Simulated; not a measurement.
Coupled-cluster run, C4H6O2Sn (`[CH3][Sn-]1[O]C=CC=[O+]1`).

```yaml
crystal:
  periodic: [false, false, false]
  atoms:
    - {symbol: C, position_ang: [-0.114144, -0.860995, 2.053353]}
    - {symbol: Sn, position_ang: [1.671886, 0.061787, 1.190446]}
    - {symbol: O, position_ang: [1.281262, -0.963195, -0.705448]}
    - {symbol: C, position_ang: [0.413379, -0.636461, -1.557522]}
    - {symbol: C, position_ang: [-0.379228, 0.508547, -1.584858]}
    - {symbol: C, position_ang: [-0.297791, 1.562534, -0.677938]}
    - {symbol: O, position_ang: [0.433716, 1.657411, 0.342796]}
    - {symbol: H, position_ang: [-0.944370, -0.846116, 1.343878]}
    - {symbol: H, position_ang: [-0.414606, -0.324156, 2.957389]}
    - {symbol: H, position_ang: [0.094781, -1.898541, 2.328306]}
    - {symbol: H, position_ang: [0.283478, -1.343363, -2.388028]}
    - {symbol: H, position_ang: [-1.070330, 0.615104, -2.410031]}
    - {symbol: H, position_ang: [-0.937735, 2.432543, -0.877640]}
basis:
  gaussian: {orbitals: def2-SVP}
correlation: {method: ccsd_t}
```

```sh
$ dft run in.yaml --threads 4 --pin off --events-out ev --progress --plain --max-ram 11315MiB
```

Output of the program, abridged:

```
Functional definition: HF
1495 factors; integrals over basis functions are off by at most 1.3e-3 eV
mean field evaluation 1: about -14085.6048 eV, gradient 4.5e1 eV
mean field evaluation 2: about -14085.8023 eV, gradient 4.5e1 eV
mean field evaluation 4: about -14090.6909 eV, gradient 5.6e0 eV
mean field evaluation 8: about -14090.7971 eV, gradient 4.1e-1 eV
mean field -14090.79815439 eV, -517.8272810879 hartree, gradient 2.6e-6 eV, S^2 0.000000; 0 other end points of the search recorded, 0 dependent functions left out
10 core orbitals not correlated: weight in the atoms' cores, before any rotation towards them, 1.000 or more for the frozen orbitals, at most 0.000 for the correlated occupied ones
reference -14090.79815439 eV, -517.8272810879 hartree; 24, 24 occupied and 106, 106 virtual orbitals, 1495 factors
second order -26.86111201 eV of doubles, -0.00000000 eV of singles
cycle   1  -27.10981460 eV  change   -2.5e-1 eV  update   1.6e-1
cycle   2  -27.93858139 eV  change   -8.3e-1 eV  update   5.0e-2
cycle   3  -28.17894084 eV  change   -2.4e-1 eV  update   3.0e-2
cycle   4  -28.17201121 eV  change    6.9e-3 eV  update   8.8e-3
cycle   5  -28.16494971 eV  change    7.1e-3 eV  update   4.2e-3
cycle   6  -28.16581553 eV  change   -8.7e-4 eV  update   1.3e-3
cycle   7  -28.16560437 eV  change    2.1e-4 eV  update   5.5e-4
cycle   8  -28.16537234 eV  change    2.3e-4 eV  update   1.8e-4
cycle   9  -28.16546471 eV  change   -9.2e-5 eV  update   8.6e-5
cycle  10  -28.16546064 eV  change    4.1e-6 eV  update   4.3e-5
perturbative correction -1.03649182 eV, -0.0380903717 hartree
Total energy: -14120.00010685 eV, -518.9004330469 hartree
```

Run time 39 s (4 threads of an Arm Neoverse V2 on a shared host); peak host memory 1.3 GiB.

Correlation energy per correlated electron: -0.608 eV. T1 diagnostic: 0.0173.
